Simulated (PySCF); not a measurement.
## A computed series [M(H2CO)]3+

Computed with PySCF 2.14.0, PBE0, def2-SVP on the ligands, density fitting, scalar-relativistic core potentials, no spin-orbit coupling, vacuum. Each member is relaxed from one template within its symmetry. Distances are means of the shortest metal–ligand contacts, charges and spins Mulliken's; removal energies are rigid, with the ligand's formal charge and no counterpoise, so too large; for an anion taken off a cation in vacuum most of it is the attraction of opposite charges, and multiply charged cations can part far more cheaply with an electron moved from ligand to metal. lcecp potentials hold a fixed number of 4f electrons in the core, out of states, spins and gaps.

```tsv
metal	basis on the metal	point group	M–H2CO (Å)	charge on M (e)	removal of one H2CO (eV)	strongest infrared band, degenerate modes summed (cm⁻¹)	unstable modes (below −25 cm⁻¹)
La	def2-SVP with ECP46	C2v	2.231	2.48	5.51	1584	0
Nd	lcecp-1-SVP with ECP49	C2v	2.136	2.46	6.06	1437	0
Eu	lcecp-1-SVP with ECP52	C2v	2.106	2.45	6.23	1438	0
Tm	lcecp-1-SVP with ECP58	C2v	2.027	2.43	6.77	1434	0
Lu	def2-SVP with ECP28	C2v	1.971	2.47	7.20	1434	0
Lr	Stuttgart RSC 1997 with ECP60	C2v	2.030	2.45	6.90	1548	0
```

Q: A further member has point group C2v, M–H2CO (Å) 2.065, charge on M (e) 2.44, removal of one H2CO (eV) 6.51, strongest infrared band, degenerate modes summed (cm⁻¹) 1436, unstable modes (below −25 cm⁻¹) 0. Which metal is it?

A: Dy, lcecp-1-SVP with ECP55. Other answers can fit too; this one was computed.

From Nd to Tm the M–H2CO distance shrinks by 0.11 Å, the lanthanide contraction, and the energy to remove one H2CO rises by 0.71 eV.

One start shape was tried for each, so a minimum needn't be the lowest isomer.

Time and hardware: 28 timed runs behind this (inputs of 5 atoms) took 0.1 s to 4.6 min of wall time each (median 23 s), on 2 threads of various Arm Neoverse and Intel Xeon processors. The hosts were shared with other jobs, which can slow a run.
